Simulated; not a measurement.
All-electron atom: the einsteinium ion Es48+ in [Kr] 4d10 4f5 (the NIST ground configuration). Method: scalar-relativistic Kohn-Sham, exchange-only LDA, spin-polarised, spherical densities, point nucleus; open shells are filled with parallel spins first (spin-orbit coupling, left out, can overturn this in heavy ions); computed with a radial shooting solver on a logarithmic mesh with Libxc functionals.

Radial electron density D(r) = 4 pi r^2 rho(r):

| r (bohr) | D(r) (e/bohr) | spin D(r) |
|---|---|---|
| 0.001499 | 52.59 | -0.000733 |
| 0.00189 | 66.88 | -0.000914 |
| 0.002403 | 83.88 | -0.00112 |
| 0.003055 | 102.3 | -0.00132 |
| 0.003883 | 120.4 | -0.00151 |
| 0.004936 | 135.6 | -0.00167 |
| 0.006275 | 145.0 | -0.00183 |
| 0.007978 | 146.2 | -0.00211 |
| 0.01014 | 139.5 | -0.00277 |
| 0.01289 | 130.1 | -0.00424 |
| 0.01639 | 127.6 | -0.00688 |
| 0.02083 | 140.9 | -0.0103 |
| 0.02628 | 168.0 | -0.0123 |
| 0.0334 | 194.1 | -0.00640 |
| 0.04246 | 195.5 | 0.0263 |
| 0.05398 | 172.0 | 0.149 |
| 0.06862 | 157.5 | 0.567 |
| 0.08724 | 175.5 | 1.81 |
| 0.1109 | 187.2 | 4.83 |
| 0.141 | 147.8 | 10.4 |
| 0.1792 | 101.5 | 17.3 |
| 0.2278 | 103.8 | 21.3 |
| 0.2873 | 105.5 | 18.4 |
| 0.3653 | 62.84 | 10.2 |
| 0.4643 | 18.51 | 3.25 |
| 0.5903 | 2.394 | 0.513 |
| 0.7504 | 0.1160 | 0.0331 |
| 0.954 | 0.001701 | 0.000675 |

D(r) has 4 maxima, at r = 0.00731, 0.0380, 0.106, 0.261 bohr, and minima at 0.0154, 0.0675, 0.197 bohr, inside which lie 1.82, 10.80, 29.94 electrons.

The run behind this took 0.24 s (wall time) on one thread (processor not recorded).
